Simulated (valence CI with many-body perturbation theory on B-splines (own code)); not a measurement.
# Questions on Fr⁵⁵⁺

Computed by configuration interaction combined with many-body perturbation theory (CI+MBPT): four valence electrons over a frozen Dirac-Fock core [Ar] 3d10, a basis of 11 s, 11 p, 10 d, 8 f, 5 g, 2 h functions for each j, with the one-electron correlation potential Σ1, the two-electron term Σ2, the three-electron term Σ3, Breit, model QED; selected CI, second order for the rest, scaled by the run's own slope (own B-spline code, finite nucleus).

The last digits are not significant, and no measured levels were compared; by estimate large intervals hold to a few tenths of a per cent, small ones and those within an open d or f shell to about a per cent. Among the levels kept, up to 430 cm⁻¹ of a level comes from second order outside the variational space, and about a tenth of that is noise between levels of different J, which matters for small intervals.

Levels are named by their leading jj configuration (3d3/2^4 stands for four electrons in 3d with j = 3/2), which in mixed levels can hold well under half, so a name can repeat and another be missing.

Rates and lifetimes use the calculated energies. Strong lines usually hold to 10 to 20 %, long lifetimes can be off by a factor of two.

Task: What is the ground level?

Result: (4s^2 4p1/2^2) J=0, composition 68 % 4s2.4p2 3P + 31 % 4s2.4p2 1S.

Task: How well does LS coupling describe the low levels?

Result: Among the lowest 20 levels the leading LS term, summed over configurations, holds 59 % on average. For single configurations the figures are 58 % in LS and 97 % in jj coupling. Terms mix most in the J = 2 level at 561.9 eV, where the leading one holds 30 %.

Task: Name the longest-lived excited levels whose lifetime is computed, and their main decay.

Result: (4s^2 4p1/2 4p3/2) J=2 at 229.6 eV lives 213 ns, mostly by E2 to (4s^2 4p1/2^2) J=0; (4s^2 4p1/2 4p3/2) J=1 at 224.2 eV lives 14.3 ns, mostly by M1 to (4s^2 4p1/2^2) J=0; (4s^2 4p3/2 4d5/2) J=4 at 703.3 eV lives 9.62 ns, mostly by M1 to (4s^2 4p1/2 4d5/2) J=3.

Task: What is the ionisation energy?

Result: 3558.5 eV; NIST lists 3556 ± 5 eV (theoretical).

Task: Where does the other parity begin?

Result: At (4s 4p1/2^2 4p3/2) J=2, 355.9 eV.

Cost: the run behind this needed 2.5 min on one thread of Arm Neoverse V1. The host was shared with other jobs.
